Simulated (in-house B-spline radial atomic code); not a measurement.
**The rutherfordium ion Rf³⁺: [Ne] 3s1 3p6 3d10 4s2 4p6 4d10 4f14 5s2 5p6 5d10 5f14 6s2 (6p1/2)2 (6p3/2)3 6d1 7s2 (with a hole in an inner shell)**

Computed with a B-spline radial code for spherical atoms: Dirac-Hartree-Fock, average of the jj configuration, Fermi nucleus of rms radius 5.95324 fm.

Z_r = [3n² - l(l+1)]/(2<r>); Z_e = n√(-2ε); the last column is Slater's effective charge. Values are occupation-weighted means over j. An effective charge above Z reflects the relativistic contraction of the inner shells.

| shell | electrons | ε (eV) | <r> (bohr) | Z_r | Z_e | Slater |
| --- | --- | --- | --- | --- | --- | --- |
| 1s | 2 | -158290 | 0.01124 | 133.41 | 107.86 | 103.70 |
| 2s | 2 | -31398 | 0.04624 | 129.75 | 96.08 | 99.85 |
| 2p | 6 | -25616 | 0.04463 | 112.03 | 86.78 | 99.85 |
| 3s | 1 | -8417.7 | 0.1213 | 111.26 | 74.62 | 93.10 |
| 3p | 6 | -6785.6 | 0.1269 | 98.49 | 67.00 | 93.10 |
| 3d | 10 | -5332.5 | 0.1183 | 88.76 | 59.39 | 83.85 |
| 4s | 2 | -2384.8 | 0.2596 | 92.46 | 52.96 | 77.10 |
| 4p | 6 | -1845.7 | 0.2817 | 81.65 | 46.59 | 77.10 |
| 4d | 10 | -1295.6 | 0.2933 | 71.60 | 39.03 | 65.85 |
| 4f | 14 | -805.04 | 0.2803 | 64.22 | 30.77 | 54.45 |
| 5s | 2 | -616.39 | 0.5252 | 71.41 | 33.65 | 47.35 |
| 5p | 6 | -435.8 | 0.5911 | 61.75 | 28.30 | 47.35 |
| 5d | 10 | -241.16 | 0.6813 | 50.64 | 21.05 | 33.85 |
| 6s | 2 | -128.6 | 1.124 | 48.03 | 18.45 | 15.70 |
| 6p | 5 | -81.632 | 1.359 | 39.00 | 14.70 | 15.70 |
| 5f | 14 | -69.507 | 0.8774 | 35.90 | 11.30 | 22.45 |
| 6d | 1 | -36.059 | 1.973 | 25.85 | 9.77 | 6.00 |
| 7s | 2 | -32.906 | 2.651 | 27.73 | 10.89 | 5.85 |

The least bound orbital is 7s1/2 at -32.91 eV, and it is also the most diffuse (<r> = 2.651 bohr). The part-filled 3s shell lies below the filled 7s shell in orbital energy.

For the 1s electron the small component carries 17.1 % of the norm, the zero-frequency Breit interaction raises the level by 789.1 eV, self-energy by 590.2 eV, and vacuum polarisation lowers it by 179.7 eV.

Time and hardware: the calculation behind this needed 2.1 s (wall time) on one thread (processor not recorded).
